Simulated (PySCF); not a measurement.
Several orderings of computed values.

All species are isolated and taken at one optimised geometry, non-relativistic unless stated. Electronic properties by PySCF.

The conformers computed, where there is a choice (atom-mapped SMILES and torsion angles):
- `[SiH3:1][O:2][SiH2:3][Si@@H:4]1[CH2:5][S:6][Si@H:7]1[SiH3:8]`: O2–Si3–Si4–C5 178°
- `[SiH3:1][O:2][SiH2:3][Si@:4]1([SiH3:5])[SiH2:6][CH2:7][S:8]1`: Si1–O2–Si3–Si4 180°, O2–Si3–Si4–Si5 47°
- `[CH3:1][C@@H:2]([F:3])[C@H:4]1[CH2:5][CH2:6][Si@H:7]1[C:8](=[O:9])[OH:10]`: C1–C2–C4–C5 75°, C6–Si7–C8–O9 40°, H–O10–C8–Si7 -178°
- `[CH2:1]=[CH:2][CH2:3][SiH2:4][SiH2:5][O:6][SiH3:7]`: C1–C2–C3–Si4 -102°, C2–C3–Si4–Si5 -57°, C3–Si4–Si5–O6 173°, Si4–Si5–O6–Si7 -87°
- `[CH3:1][C:2](=[O:3])[Si:4]([CH3:5])([SiH3:6])[SiH3:7]`: C1–C2–Si4–C5 -168°
- `[CH3:1][CH2:2][Si@@H:3]1[O:4][C@H:5]([O:6][CH3:7])[CH:8]=[C:9]1[F:10]`: C1–C2–Si3–O4 -178°, O4–C5–O6–C7 64°
- `[CH3:1][O:2][C:3]([F:4])[CH:5]1[CH2:6][CH2:7][CH2:8]1`: C1–O2–C3–F4 -29°, O2–C3–C5–C6 -160°
- `[CH3:1][CH:2][C@@H:3]1[CH2:4][O:5][C@H:6]1[CH2:7][F:8]`: C1–C2–C3–C4 -143°, O5–C6–C7–F8 180°
- `[CH3:1][S:2][Si@@H:3]1[SiH2:4][SiH2:5][Si@H:6]1[O:7][SiH3:8]`: C1–S2–Si3–Si4 -67°, Si5–Si6–O7–Si8 44°
- `[CH3:1][S:2][SiH2:3][Si:4]1([SiH3:5])[SiH2:6][O:7][SiH2:8]1`: C1–S2–Si3–Si4 178°, S2–Si3–Si4–Si5 7°
- `[CH3:1][CH:2]([CH3:3])[O:4][SiH2:5]/[C:6]([F:7])=[CH:8]/[CH:9]=[O:10]`: C1–C2–O4–Si5 -35°, C2–O4–Si5–C6 -177°, O4–Si5–C6–F7 -179°, C6–C8–C9–O10 180°
- `[O:1]=[CH:2][CH2:3][CH2:4][SiH2:5][SiH2:6][SiH3:7]`: O1–C2–C3–C4 16°, C2–C3–C4–Si5 -48°, C3–C4–Si5–Si6 99°, C4–Si5–Si6–Si7 -14°

The conformers of `CO[Si@@H]1[SiH2][SiH2][SiH2]S[SiH2]1` and `CC/C(=C/[SiH2]CF)C(=O)O` aren't listed.

Problem. Rank by HOMO energy, highest first (PBE0/pcSseg-1 at GFN2-xTB geometries).
A. `[SiH3]O[SiH2][Si@]1([SiH3])[SiH2]CS1`
B. `C[C@@H](F)[C@H]1CC[Si@H]1C(=O)O`
C. `CO[Si@@H]1[SiH2][SiH2][SiH2]S[SiH2]1`
D. `CC/C(=C/[SiH2]CF)C(=O)O`
E. `[SiH3]O[SiH2][Si@@H]1CS[Si@H]1[SiH3]`

Solution. A (-6.47 eV), E (-6.59 eV), C (-6.87 eV), D (-7.49 eV), B (-7.68 eV).

Problem. Give the two extremes of that set in hartree.

Solution. `C[C@@H](F)[C@H]1CC[Si@H]1C(=O)O`: -0.282 Eh; `[SiH3]O[SiH2][Si@]1([SiH3])[SiH2]CS1`: -0.238 Eh.

Problem. Rank by smallest rotational constant, highest first (GFN2-xTB).
A. `CC(=O)[Si](C)([SiH3])[SiH3]`
B. `C[C@@H](F)[C@H]1CC[Si@H]1C(=O)O`
C. `C=CC[SiH2][SiH2]O[SiH3]`
D. `CO[C](F)C1CCC1` [radical]
E. `C1O[C@@H](CF)[C@@H]1[CH]C` [radical]
F. `CC[Si@@H]1O[C@H](OC)C=C1F`

Solution. D (1.100 GHz), E (1.046 GHz), A (0.912 GHz), B (0.680 GHz), F (0.604 GHz), C (0.520 GHz).

Problem. By how much do the two ends of that ranking differ?

Solution. By 0.580 GHz, between `CO[C](F)C1CCC1` [doublet state] and `C=CC[SiH2][SiH2]O[SiH3]`.

Problem. Rank by HOMO–LUMO gap, lowest first (PBE0/pcSseg-1 at GFN2-xTB geometries).
A. `CO[C@@H]1C=C([Si@@H](O1)CC)F`
B. `C=CC[SiH2][SiH2]O[SiH3]`
C. `CS[SiH2][Si]1([SiH3])[SiH2]O[SiH2]1`
D. `O([SiH3])[Si@@H]1[SiH2][SiH2][Si@H]1SC`
E. `[SiH3]O[SiH2][Si@@H]1CS[Si@H]1[SiH3]`

Solution. D (4.72 eV), E (4.99 eV), C (5.30 eV), B (6.51 eV), A (7.45 eV).

Problem. By how much do the two ends of that ranking differ?

Solution. By 2.73 eV, between `CC[Si@@H]1O[C@H](OC)C=C1F` and `CS[Si@@H]1[SiH2][SiH2][Si@H]1O[SiH3]`.

Problem. Rank by dipole moment, highest first (PBE0/pcSseg-1 at GFN2-xTB geometries).
A. `[SiH3]O[SiH2][SiH2]CC=C`
B. `CC(C)O[SiH2]/C(F)=C/C=O`
C. `[SiH3]O[SiH2][Si@]1([SiH3])[SiH2]CS1`
D. `[SiH3]O[SiH2][Si@@H]1CS[Si@H]1[SiH3]`
E. `[SiH2]([SiH2][SiH3])CCC=O`
F. `C[C@@H](F)[C@H]1CC[Si@H]1C(=O)O`

Solution. B (5.22 D), E (3.57 D), D (2.25 D), C (1.94 D), F (1.69 D), A (0.17 D).

Problem. By how much do the two ends of that ranking differ?

Solution. By 5.05 D, between `CC(C)O[SiH2]/C(F)=C/C=O` and `C=CC[SiH2][SiH2]O[SiH3]`.

Time and hardware: 14 timed runs behind this (inputs of 18 to 21 atoms) took 44 s to 2 min of wall time each (median 93 s), on one thread of various Arm Neoverse processors. The hosts were shared with other jobs.
